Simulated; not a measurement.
An input meant for Mo(CtBu)(OH)3 (C₅H₁₂MoO₃) (charge 0, triplet).

```yaml
crystal:
  periodic: [false, false, false]
  atoms:
    - {symbol: Mo, position_ang: [-0.032906, 0.089411, -2.229589]}
    - {symbol: C, position_ang: [-0.009007, 0.007495, -0.498699]}
    - {symbol: C, position_ang: [0.015400, -0.013304, 0.992013]}
    - {symbol: C, position_ang: [0.840599, -1.229942, 1.468737]}
    - {symbol: C, position_ang: [0.669054, 1.296960, 1.488542]}
    - {symbol: C, position_ang: [-1.434859, -0.116725, 1.515821]}
    - {symbol: H, position_ang: [0.388540, -2.180443, 1.119045]}
    - {symbol: H, position_ang: [0.880883, -1.257011, 2.578351]}
    - {symbol: H, position_ang: [1.878466, -1.178613, 1.083629]}
    - {symbol: H, position_ang: [0.703424, 1.310856, 2.598620]}
    - {symbol: H, position_ang: [0.092616, 2.179004, 1.145708]}
    - {symbol: H, position_ang: [1.703754, 1.393841, 1.104406]}
    - {symbol: H, position_ang: [-1.919563, -1.049887, 1.164161]}
    - {symbol: H, position_ang: [-2.043809, 0.738676, 1.161875]}
    - {symbol: H, position_ang: [-1.443263, -0.117887, 2.626598]}
    - {symbol: O, position_ang: [1.662628, 0.923022, -2.583005]}
    - {symbol: H, position_ang: [1.840798, 0.981756, -3.546044]}
    - {symbol: O, position_ang: [-1.608325, 1.149931, -2.526271]}
    - {symbol: H, position_ang: [-1.812204, 1.230451, -3.482629]}
    - {symbol: O, position_ang: [-0.165574, -1.691298, -2.885155]}
    - {symbol: H, position_ang: [-0.206654, -2.466282, -2.296123]}
basis:
  gaussian: {orbitals: def2-TZVP}
magnetization: {spin_polarized: true, initial_magnetization: 2}
hamiltonian: {xc: {name: M06-2X}, dispersion: d3bj}
scf: {omitted_lower_state_checks: [starts]}
output: {forces: true}
```

```sh
$ dft run in.yaml --threads 4 --pin off --events-out ev --progress --plain --max-ram 4787MiB
```

Problem. Predict how the program answers.

Solution. The program refused the input. The method's name isn't one that the program takes here.
```
Error: YAML parse error: error: line 28 column 19: hamiltonian.xc: no functional is named "M06-2X"; the names, which are not case-sensitive, are SVWN5, SPW92, PBE, PBE0, PBEsol, revPBE, revPBE0, RPBE, rPW86-PBE, HSE06, wPBEh, LC-wPBE, HISS, HF, BLYP, B3LYP, B3LYP5, BHLYP, CAM-B3LYP, r2SCAN, r2SCANh, r2SCAN0, r2SCAN50, B97, wB97, wB97X, wB97X-V, B97M-V, wB97M-V, B2PLYP, B2GP-PLYP, PBE0-DH, PBE-QIDH
26 |   gaussian: {orbitals: def2-TZVP}
27 | magnetization: {spin_polarized: true, initial_magnetization: 2}
28 | hamiltonian: {xc: {name: M06-2X}, dispersion: d3bj}
29 | scf: {omitted_lower_state_checks: [starts]}
30 | output: {forces: true}
```

Run time: the run behind this (21 atoms in its input) lasted 0.05 s of wall time on 4 threads of Arm Neoverse N1. The host was shared, and the program was a development build.
